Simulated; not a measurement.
Fr LV, configuration [Ar] 3d10 4s2 4p3 (the NIST ground configuration).

All-electron calculation, Dirac Kohn-Sham, exchange-only PBE, spin-unpolarised, spherical densities, finite nucleus; open shells fill j = l - 1/2 first; Fermi nuclear charge, rms radius 5.6951 fm. Program: a radial shooting solver on a logarithmic mesh with Libxc functionals.

Energy parts (Ry):
part                    energy
total              -44116.3317
kinetic             53346.2491
electron-nucleus  -104744.8009
Hartree              7905.2124
exchange             -622.9922

Orbitals (lengths in bohr, moments of r in powers of bohr; r(max) is where P^2 peaks; r(90%) holds 90 % of the orbital's charge):
1s1/2: occ. 2; eigenvalue (Ry) -7653.638; r(max) 0.008954; <r^2> 0.0003058; r(90%) 0.0273; <r^4> 2.627e-07
2s1/2: occ. 2; eigenvalue (Ry) -1578.557; r(max) 0.05274; <r^2> 0.004531; r(90%) 0.0967; <r^4> 0.00003636
2p1/2: occ. 2; eigenvalue (Ry) -1529.306; r(max) 0.03813; <r^2> 0.003153; r(90%) 0.0841; <r^4> 0.00002107
2p3/2: occ. 4; eigenvalue (Ry) -1314.844; r(max) 0.04641; <r^2> 0.004316; r(90%) 0.0967; <r^4> 0.00003650
3s1/2: occ. 2; eigenvalue (Ry) -545.1018; r(max) 0.1474; <r^2> 0.02843; r(90%) 0.231; <r^4> 0.001213
3p1/2: occ. 2; eigenvalue (Ry) -523.2388; r(max) 0.1367; <r^2> 0.02558; r(90%) 0.223; <r^4> 0.001029
3p3/2: occ. 4; eigenvalue (Ry) -472.6587; r(max) 0.1527; <r^2> 0.03122; r(90%) 0.245; <r^4> 0.001504
3d3/2: occ. 4; eigenvalue (Ry) -438.1311; r(max) 0.1176; <r^2> 0.02339; r(90%) 0.219; <r^4> 0.0009412
3d5/2: occ. 6; eigenvalue (Ry) -427.4286; r(max) 0.1220; <r^2> 0.02488; r(90%) 0.225; <r^4> 0.001051
4s1/2: occ. 2; eigenvalue (Ry) -263.8598; r(max) 0.3108; <r^2> 0.1106; r(90%) 0.444; <r^4> 0.01697
4p1/2: occ. 2; eigenvalue (Ry) -254.2403; r(max) 0.3048; <r^2> 0.1077; r(90%) 0.441; <r^4> 0.01639
4p3/2: occ. 1; eigenvalue (Ry) -237.0347; r(max) 0.3297; <r^2> 0.1242; r(90%) 0.472; <r^4> 0.02160
4d3/2: occ. 0; eigenvalue (Ry) -222.3020; r(max) 0.3111; <r^2> 0.1148; r(90%) 0.461; <r^4> 0.01915
4d5/2: occ. 0; eigenvalue (Ry) -218.6351; r(max) 0.3178; <r^2> 0.1192; r(90%) 0.469; <r^4> 0.02059
5s1/2: occ. 0; eigenvalue (Ry) -155.4868; r(max) 0.5466; <r^2> 0.3096; r(90%) 0.729; <r^4> 0.1281

The highest occupied level is 4p3/2 at -3225.0 eV. The density falls to 0.001 e/bohr^3 at r = 0.81 bohr.

The calculation behind this needed 0.1 s of wall time on one thread (processor not recorded).
